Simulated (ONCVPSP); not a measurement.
silicon (Si): ONCV pseudisation with PBEsol, scalar-relativistic reference atom.

silicon (Si), optimised norm-conserving Vanderbilt (ONCV), made with ONCVPSP 4.0.1 (PBEsol, scalar-relativistic). Core [Ne], reference 3s2 3p1.5 (charge +0.5). Waves: 3s: rc 1.35 bohr, ncon 4, nbas 7, qcut 3.9 1/bohr, 3 projectors, debl 4 Ha; 3p: rc 1.40 bohr, ncon 5, nbas 8, qcut 6 1/bohr, 2 projectors, debl 2.6 Ha. Local part: polynomial inside 1.25 bohr (lpopt 2, dvloc0 0 Ha). Core correction: Teter function, fcfact 4.25, rcfact 1.3.

All-electron outer shells of the reference configuration (PBEsol, scalar-relativistic, ld1.x):

```
shell  level (eV)  outermost node (bohr)  outermost maximum (bohr)
   2s     -143.55                   0.15                      0.45
   2p      -99.86                      –                      0.39
   3s      -14.68                   0.72                      1.77
   3p       -7.65                   0.72                      2.09
```

Is a potential produced?

No. ONCVPSP 4.0.1 stopped with "optimize: ERROR ps0norm > uunorm, code will stop": the continuity conditions at rc already need more norm inside rc than the all-electron wave has, so norm conservation cannot be met. It happened in the s channel.

Timing: the ONCVPSP run behind this lasted 0.2 s of wall time on one thread (processor not recorded).
